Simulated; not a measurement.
Reactions of `CB([SiH3])CF`.

Gas-phase electronic energies from the program, PBE0-D4/def2-TZVP geometries. CCSD(T)/CBS is the MP2 limit (def2-TZVPP, def2-QZVPP) plus CCSD(T) − MP2 in def2-TZVPP, frozen cores. This one scheme is used for every species. Each species was taken in one conformer, which may not be the lowest.

Order these by ΔE at CCSD(T)/CBS, lowest first. (Best estimate.)
A. `CB([SiH3])CF` + `OB1CS1` → `OB([SiH3])CF` + `CB1CS1`
B. `CB([SiH3])CF` + H₂O → `CB(O)[SiH3]` + fluoromethane
C. `CB([SiH3])CF` + HCl → `CB([SiH3])Cl` + fluoromethane
D. `CB([SiH3])CF` + `OB(O)O` → `OB(O)O[SiH3]` + `CBCF`
E. `CB([SiH3])CF` + `C=C(C)Cl` → `CB(Cl)CF` + `C=C(C)[SiH3]`
F. `CB([SiH3])CF` + `CCSS` → `CCSS[SiH3]` + `CBCF`
G. `CB([SiH3])CF` + `CN[SiH](S)Cl` → `CNB(C)[SiH3]` + `FC[SiH](S)Cl`

E (-1.68 eV), B (-1.36 eV), D (-1.07 eV), C (-0.98 eV), F (-0.76 eV), G (-0.54 eV), A (-0.35 eV).

Largest T1 diagnostic: 0.014, for `CB1CS1`.

Wall-clock times of runs on species here: CCSD(T)/def2-TZVPP single point (20 runs), 0.25 s to 17 min each. They ran on 2 to 4 threads of various AMD EPYC, Arm Neoverse and Intel Xeon processors (where recorded), plus one NVIDIA H100 GPU for one of the runs. Some shared hosts and GPUs; development build.
